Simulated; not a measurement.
The numbers below are computed, except where a source is named.
Fr, configuration [Rn] 7p1 (not the ground configuration).

Level of theory: Dirac Kohn-Sham, PBE, spin-unpolarised, spherical densities, finite nucleus; open shells are shared between the two j in proportion to 2j + 1; Fermi nuclear charge, rms radius 5.6951 fm (a radial shooting solver on a logarithmic mesh with Libxc functionals).

Energy parts (eV):
total: -661735.52
kinetic: 787772.54
electron-nucleus: -1688517.60
Hartree: 250786.83
exchange-correlation: -11777.28

Orbitals (lengths in bohr, moments of r in powers of bohr):
| orbital | occ. | eigenvalue (eV) | <r^4> | <1/r> | small-component weight |
|---|---|---|---|---|---|
| 1s1/2 | 2 | -101102.1 | 2.628e-07 | 111.3 | 1.12e-01 |
| 2s1/2 | 2 | -18479.53 | 0.00003665 | 27.82 | 2.61e-02 |
| 2p1/2 | 2 | -17798.12 | 0.00002126 | 27.79 | 2.62e-02 |
| 2p3/2 | 4 | -14889.37 | 0.00003694 | 21.36 | 2.26e-02 |
| 3s1/2 | 2 | -4558.570 | 0.001311 | 10.17 | 8.87e-03 |
| 3p1/2 | 2 | -4246.666 | 0.001122 | 10.09 | 8.83e-03 |
| 3p3/2 | 4 | -3586.671 | 0.001681 | 8.398 | 7.78e-03 |
| 3d3/2 | 4 | -3078.180 | 0.001082 | 8.300 | 7.67e-03 |
| 3d5/2 | 6 | -2940.626 | 0.001218 | 7.941 | 7.40e-03 |
| 4s1/2 | 2 | -1103.609 | 0.02757 | 4.345 | 3.14e-03 |
| 4p1/2 | 2 | -965.0891 | 0.02852 | 4.237 | 3.04e-03 |
| 4p3/2 | 4 | -798.1379 | 0.04155 | 3.654 | 2.64e-03 |
| 4d3/2 | 4 | -573.4702 | 0.04555 | 3.467 | 2.43e-03 |
| 4d5/2 | 6 | -542.4020 | 0.05074 | 3.341 | 2.33e-03 |
| 4f5/2 | 6 | -248.7312 | 0.06264 | 3.043 | 1.98e-03 |
| 4f7/2 | 8 | -241.1123 | 0.06618 | 2.996 | 1.94e-03 |
| 5s1/2 | 2 | -221.9504 | 0.5632 | 1.873 | 9.31e-04 |
| 5p1/2 | 2 | -171.0336 | 0.7096 | 1.758 | 8.42e-04 |
| 5p3/2 | 4 | -135.2815 | 1.059 | 1.545 | 7.10e-04 |
| 5d3/2 | 4 | -61.6629 | 2.185 | 1.300 | 5.23e-04 |
| 5d5/2 | 6 | -56.6997 | 2.494 | 1.254 | 4.94e-04 |
| 6s1/2 | 2 | -29.6604 | 18.02 | 0.7417 | 1.91e-04 |
| 6p1/2 | 2 | -16.9779 | 34.82 | 0.6327 | 1.40e-04 |
| 6p3/2 | 4 | -12.3892 | 59.84 | 0.5472 | 1.07e-04 |
| 7p1/2 | 0.333333 | -1.4244 | 6217 | 0.1629 | 8.28e-06 |
| 7p3/2 | 0.666667 | -1.2070 | 8798 | 0.1461 | 6.67e-06 |

The highest occupied level is 7p3/2 at -1.207 eV. Summed over all electrons, <r^2> = 137.6 bohr^2, which gives a Langevin (diamagnetic) susceptibility term of -109 x 10^-6 cm^3/mol. The density falls to 0.001 e/bohr^3 at r = 4.39 bohr.

Time and hardware: the run behind this took 0.26 s on one thread (processor not recorded).
